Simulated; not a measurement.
Program: an electronic-structure code.

The input (input.yaml):

```yaml
accuracy: low
crystal:
  lattice:
    - [5.32, 0.0, 0.0]
    - [-3.99, 6.910883, 0.0]
    - [0.0, 0.0, 4.93696]
  atoms:
    - { symbol: Zn, position: [0.10478723, 0.03416638, -0.14367378] }
    - { symbol: Zn, position: [0.08164025, 0.19047155, 0.38516292] }
    - { symbol: Zn, position: [0.01186403, 0.32159782, -0.03208958] }
    - { symbol: Zn, position: [0.13675404, 0.53860428, 0.57327129] }
    - { symbol: Zn, position: [-0.04284528, 0.61580327, 0.07349648] }
    - { symbol: Zn, position: [0.18434895, 0.88134293, 0.46416184] }
    - { symbol: Zn, position: [0.56278531, 0.01685223, 0.04509023] }
    - { symbol: Zn, position: [0.630546, 0.25443724, 0.47571984] }
    - { symbol: Zn, position: [0.49770344, 0.36763373, -0.02286499] }
    - { symbol: Zn, position: [0.668174, 0.56771576, 0.50388662] }
    - { symbol: Zn, position: [0.42310406, 0.63141133, 0.13830966] }
    - { symbol: Zn, position: [0.64814262, 0.86899725, 0.49012987] }
    - { symbol: O, position: [0.71632442, 0.85902516, 0.88664771] }
basis:
  ecutwfc: 420.0
kpoints:
  mp_grid: { grid: [2, 2, 2] }
hamiltonian:
  xc: pbe
scf:
  occupations: { method: fermi_dirac, width: 0.15 }
  lower_state_search: "off"
  max_iter: 69
md:
  timestep: 1.5
  n_steps: 25
  ensemble: nvt_langevin
  initial_velocities: maxwell_boltzmann
  seed: 842629
```

Launched with:

```bash
$ dft run input.yaml --threads 1 --pin off --max-ram 3072MiB --backend cpu --events-out ev --progress --plain --runs-dir out
```

Task: What does the program answer?

Result: The program refused the input.

```
Error: invalid value for `md.temperature`: is required — the nvt_* ensembles, npt_langevin and the maxwell_boltzmann velocity draw need a target temperature in K
```

The PBE dynamics run behind this (13 atoms in its input) lasted 0.02 s of wall time on one thread of Intel Xeon Platinum 8488C (Sapphire Rapids). The host was shared with other jobs. The program was a development build.
